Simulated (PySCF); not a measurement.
# NQR parameters of Mo(CO)6, C₆MoO₆

Geometry:
```csv
atom,x (Å),y (Å),z (Å)
Mo1,0.002,0.001,0.002
C2,-0.014,0.001,1.982
O3,-0.033,0.006,3.116
C4,0.008,0.010,-1.978
O5,0.007,0.023,-3.112
C6,1.982,0.003,0.003
O7,3.117,-0.003,-0.007
C8,-1.977,-0.014,-0.012
O9,-3.112,-0.028,-0.024
C10,-0.006,1.980,0.007
O11,-0.011,3.115,0.013
C12,0.014,-1.979,0.003
O13,0.025,-3.114,0.008
```

Level of theory for the field gradients with picture change: BHandHLYP/pcJ-1 (dyall-v2z on Mo), two-component X2C with spin–orbit coupling (screened-nuclear two-electron part), gas phase, finite nuclei, GFN2-xTB geometry (PySCF 2.14.0). The geometry comes from tight binding, so the shape of the complex may be an artefact.

Quadrupole moments (barn): 17O -0.02558.

Give Vzz, the asymmetry η and eQq/h.

Answers


```
nucleus                atoms  Vzz (au)     η  eQq/h (MHz)
    17O  O3/O5/O7/O9/O11/O13    -0.325  0.00         1.95
```

Timing: the BHandHLYP/pcJ-1 Mo:dyall-v2z NMR shielding run behind this (13 atoms in its input) took 6.3 min of wall time on 2 threads of AMD EPYC 9R14, with a peak memory of 3.5 GiB. The host was shared, so the time is rough.
